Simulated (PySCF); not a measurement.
PySCF input (M06-2X/def2-TZVPD):

```python
from pyscf import gto, scf, dft

mol = gto.M(
    atom='''
    Te    0.00000000    0.00000000    0.00000000
    Cl    0.00000000    0.00000000    2.60950906
    Cl   -0.00000000   -0.00000000   -2.60950906
    ''',
    basis='def2-tzvpd',
    ecp='def2-tzvp',
    charge=-1,
    spin=1,
    symmetry='D2h',
    verbose=4,
)

mf = dft.UKS(mol, xc='m062x').density_fit(auxbasis='def2-universal-jkfit')
mf.grids.level = 4
mf.conv_tol = 1e-9
mf.max_cycle = 100
mf.max_memory = 1500
mf.kernel()
if not mf.converged:
    mf = mf.newton()
    mf.kernel(mf.make_rdm1())
mf.analyze()
```

Output:

```
ECP def2-tzvp not found for  Cl
PySCF version 2.14.0

[INPUT] verbose = 4
[INPUT] num. atoms = 3
[INPUT] num. electrons = 59
[INPUT] charge = -1
[INPUT] spin (= nelec alpha-beta = 2S) = 1
[INPUT] symmetry D2h subgroup None
[INPUT] Mole.unit = angstrom
[INPUT] Symbol           X                Y                Z      unit          X                Y                Z       unit  Magmom
[INPUT]  1 Te     0.000000000000   0.000000000000   0.000000000000 AA    0.000000000000   0.000000000000   0.000000000000 Bohr   0.0
[INPUT]  2 Cl     0.000000000000   0.000000000000   2.609509060000 AA    0.000000000000   0.000000000000   4.931257442971 Bohr   0.0
[INPUT]  3 Cl     0.000000000000   0.000000000000  -2.609509060000 AA    0.000000000000   0.000000000000  -4.931257442971 Bohr   0.0

nuclear repulsion = 194.777906265886
point group symmetry = Dooh, use subgroup D2h
symmetry origin: [0. 0. 0.]
symmetry axis x: [1. 0. 0.]
symmetry axis y: [0. 1. 0.]
symmetry axis z: [0. 0. 1.]
num. orbitals of irrep Ag = 35
num. orbitals of irrep B1g = 8
num. orbitals of irrep B2g = 15
num. orbitals of irrep B3g = 15
num. orbitals of irrep Au = 6
num. orbitals of irrep B1u = 30
num. orbitals of irrep B2u = 21
num. orbitals of irrep B3u = 21
number of shells = 51
number of NR pGTOs = 245
number of NR cGTOs = 151
basis = def2-tzvpd
ecp = def2-tzvp

******** <class 'pyscf.df.df_jk.DFSymAdaptedUKS'> ********
method = DFSymAdaptedUKS
initial guess = minao
damping factor = 0
level_shift factor = 0
DIIS = <class 'pyscf.scf.diis.CDIIS'>
diis_start_cycle = 1
diis_space = 8
diis_damp = 0
SCF conv_tol = 1e-09
SCF conv_tol_grad = None
SCF max_cycles = 100
direct_scf = False
number electrons alpha = 30  beta = 29
XC library pyscf.dft.libxc version 7.1.2
    S. Lehtola, C. Steigemann, M. J. T. Oliveira, and M. A. L. Marques,  SoftwareX 7, 1–5 (2018)
XC functionals = m062x
    Y. Zhao and D. G. Truhlar,  Theor. Chem. Acc. 120, 215 (2008)
    Y. Zhao and D. G. Truhlar,  Theor. Chem. Acc. 120, 215 (2008)
radial grids:
    Treutler-Ahlrichs [JCP 102, 346 (1995); DOI:10.1063/1.469408] (M4) radial grids

becke partition: Becke, JCP 88, 2547 (1988); DOI:10.1063/1.454033
pruning grids: <function nwchem_prune>
grids dens level: 4
[...]
beta  HOMO (B2u) = -0.103051069509404  LUMO (B3u) = 0.0504660238595349
  HOMO = -0.103051069509  LUMO = 0.0504660238595  gap/eV = 4.17741
Extra cycle  E= -1188.47456896645  delta_E= 9.09e-13  |g|= 2.98e-07  |ddm|= 1.37e-06
converged SCF energy = -1188.47456896645  <S^2> = 0.7587917  2S+1 = 2.0087725
**** SCF Summaries ****
Total Energy =                       -1188.474568966452580
Nuclear Repulsion Energy =             194.777906265885889
One-electron Energy =                -2138.442299186083801
Two-electron Energy =                  755.189823953745531
Two-electron Coulomb Energy =          832.616480650848644
DFT Exchange-Correlation Energy =      -77.426656697103155
HOMO-LUMO gap [eV] =                     4.177412888330585
Wave-function symmetry = B3u
alpha occupancy for each irrep:     Ag  B1g  B2g  B3g   Au  B1u  B2u  B3u
                                     9    1    3    3    0    6    4    4
beta  occupancy for each irrep:     Ag  B1g  B2g  B3g   Au  B1u  B2u  B3u
                                     9    1    3    3    0    6    4    3
**** MO energy ****
alpha MO #1 (Ag #1), energy= -102.433534190938 occ= 1
alpha MO #2 (B1u #1), energy= -102.433531643602 occ= 1
alpha MO #3 (Ag #2), energy= -9.59590869510915 occ= 1
alpha MO #4 (B1u #2), energy= -9.59590460917667 occ= 1
alpha MO #5 (B1u #3), energy= -7.31556082960983 occ= 1
alpha MO #6 (Ag #3), energy= -7.3155554442898 occ= 1
alpha MO #7 (B2g #1), energy= -7.31488147993531 occ= 1
alpha MO #8 (B3u #1), energy= -7.31487832671934 occ= 1
alpha MO #9 (B3g #1), energy= -7.31357381266714 occ= 1
alpha MO #10 (B2u #1), energy= -7.31357066618314 occ= 1
alpha MO #11 (Ag #4), energy= -6.38457421009821 occ= 1
alpha MO #12 (B1u #4), energy= -4.49211398890809 occ= 1
alpha MO #13 (B3u #2), energy= -4.48980715169135 occ= 1
alpha MO #14 (B2u #2), energy= -4.47245283782867 occ= 1
alpha MO #15 (Ag #5), energy= -1.61652569988518 occ= 1
alpha MO #16 (B2g #2), energy= -1.61514318413751 occ= 1
alpha MO #17 (B3g #2), energy= -1.59994292508793 occ= 1
alpha MO #18 (B1g #1), energy= -1.59925965574114 occ= 1
alpha MO #19 (Ag #6), energy= -1.59448473343698 occ= 1
alpha MO #20 (Ag #7), energy= -0.705277613014715 occ= 1
alpha MO #21 (B1u #5), energy= -0.697354358948957 occ= 1
alpha MO #22 (Ag #8), energy= -0.533768832624276 occ= 1
alpha MO #23 (B1u #6), energy= -0.27036295523834 occ= 1
alpha MO #24 (B3u #3), energy= -0.2237713317214 occ= 1
alpha MO #25 (B2u #3), energy= -0.211940007989864 occ= 1
alpha MO #26 (B2g #3), energy= -0.200555172608187 occ= 1
alpha MO #27 (B3g #3), energy= -0.196749207092267 occ= 1
alpha MO #28 (Ag #9), energy= -0.168948515213998 occ= 1
alpha MO #29 (B3u #4), energy= -0.142992003607315 occ= 1
alpha MO #30 (B2u #4), energy= -0.115745162756516 occ= 1
alpha MO #31 (B1u #7), energy= 0.111705895365624 occ= 0
alpha MO #32 (B3u #5), energy= 0.123131367656401 occ= 0
alpha MO #33 (B2u #5), energy= 0.127063484108233 occ= 0
alpha MO #34 (Ag #10), energy= 0.130691283183253 occ= 0
alpha MO #35 (B1u #8), energy= 0.151699224871812 occ= 0
alpha MO #36 (B2g #4), energy= 0.170685601284438 occ= 0
alpha MO #37 (B3g #4), energy= 0.17202116964954 occ= 0
alpha MO #38 (B1u #9), energy= 0.182718635948804 occ= 0
alpha MO #39 (Ag #11), energy= 0.184051139743238 occ= 0
alpha MO #40 (B3u #6), energy= 0.213676941713004 occ= 0
alpha MO #41 (B2u #6), energy= 0.215374198014856 occ= 0
alpha MO #42 (B1g #2), energy= 0.233820467460597 occ= 0
alpha MO #43 (Ag #12), energy= 0.234078023300687 occ= 0
alpha MO #44 (B2g #5), energy= 0.293404620410284 occ= 0
alpha MO #45 (B3g #5), energy= 0.299110940178785 occ= 0
alpha MO #46 (B1u #10), energy= 0.332481228664476 occ= 0
alpha MO #47 (Ag #13), energy= 0.339268238543882 occ= 0
alpha MO #48 (Au #1), energy= 0.361615579973009 occ= 0
alpha MO #49 (B1u #11), energy= 0.361844364929256 occ= 0
alpha MO #50 (B3u #7), energy= 0.375247591046665 occ= 0
alpha MO #51 (Ag #14), energy= 0.375946911498136 occ= 0
alpha MO #52 (B2u #7), energy= 0.37806003527647 occ= 0
alpha MO #53 (B1u #12), energy= 0.401744851876082 occ= 0
alpha MO #54 (B1g #3), energy= 0.408557925466245 occ= 0
alpha MO #55 (Ag #15), energy= 0.408596287452142 occ= 0
alpha MO #56 (B2g #6), energy= 0.431032481339395 occ= 0
alpha MO #57 (B3g #6), energy= 0.43213031449492 occ= 0
alpha MO #58 (B3u #8), energy= 0.443147289159259 occ= 0
alpha MO #59 (B2u #8), energy= 0.446307783712276 occ= 0
alpha MO #60 (Ag #16), energy= 0.490094623860048 occ= 0
alpha MO #61 (B1g #4), energy= 0.499366521979319 occ= 0
alpha MO #62 (Ag #17), energy= 0.506654549023139 occ= 0
alpha MO #63 (B1u #13), energy= 0.52536559847244 occ= 0
alpha MO #64 (B2g #7), energy= 0.556152211736128 occ= 0
alpha MO #65 (B3g #7), energy= 0.566199790489639 occ= 0
alpha MO #66 (Ag #18), energy= 0.583753958648687 occ= 0
alpha MO #67 (B3u #9), energy= 0.683910682886259 occ= 0
alpha MO #68 (B2u #9), energy= 0.687958667525158 occ= 0
alpha MO #69 (Ag #19), energy= 0.759692579276168 occ= 0
alpha MO #70 (B2g #8), energy= 0.789117326775802 occ= 0
alpha MO #71 (B3g #8), energy= 0.794707744162414 occ= 0
alpha MO #72 (B1u #14), energy= 0.819297486233051 occ= 0
alpha MO #73 (Au #2), energy= 0.828766543524837 occ= 0
alpha MO #74 (B1u #15), energy= 0.828864375958102 occ= 0
alpha MO #75 (Ag #20), energy= 0.837951748709877 occ= 0
alpha MO #76 (B3u #10), energy= 0.842981086647216 occ= 0
alpha MO #77 (B2u #10), energy= 0.846433293831061 occ= 0
alpha MO #78 (B1g #5), energy= 0.850350507586887 occ= 0
alpha MO #79 (Ag #21), energy= 0.850420891500994 occ= 0
alpha MO #80 (B2g #9), energy= 0.89928468359485 occ= 0
alpha MO #81 (B3g #9), energy= 0.901842689607323 occ= 0
alpha MO #82 (B1u #16), energy= 0.981752041726528 occ= 0
alpha MO #83 (B3u #11), energy= 1.0031168669281 occ= 0
alpha MO #84 (B2u #11), energy= 1.00400599189888 occ= 0
alpha MO #85 (B1u #17), energy= 1.00842857006626 occ= 0
alpha MO #86 (Au #3), energy= 1.00868621913703 occ= 0
alpha MO #87 (Ag #22), energy= 1.03336891944159 occ= 0
alpha MO #88 (B3u #12), energy= 1.08468494005943 occ= 0
alpha MO #89 (B1u #18), energy= 1.09678968690683 occ= 0
alpha MO #90 (B2u #12), energy= 1.10666567750925 occ= 0
alpha MO #91 (B3u #13), energy= 1.21201288598387 occ= 0
alpha MO #92 (B1u #19), energy= 1.22588268770041 occ= 0
alpha MO #93 (B2u #13), energy= 1.24520255641821 occ= 0
alpha MO #94 (Ag #23), energy= 1.37789412588015 occ= 0
alpha MO #95 (B1u #20), energy= 1.5850450962719 occ= 0
alpha MO #96 (B1g #6), energy= 1.6197204171381 occ= 0
alpha MO #97 (Ag #24), energy= 1.62067756693069 occ= 0
alpha MO #98 (B2g #10), energy= 1.69526163254118 occ= 0
alpha MO #99 (B3g #10), energy= 1.72555186805297 occ= 0
alpha MO #100 (Ag #25), energy= 1.89859189182201 occ= 0
alpha MO #101 (Au #4), energy= 2.14196085509615 occ= 0
alpha MO #102 (B1u #21), energy= 2.14211913158064 occ= 0
[...]
```
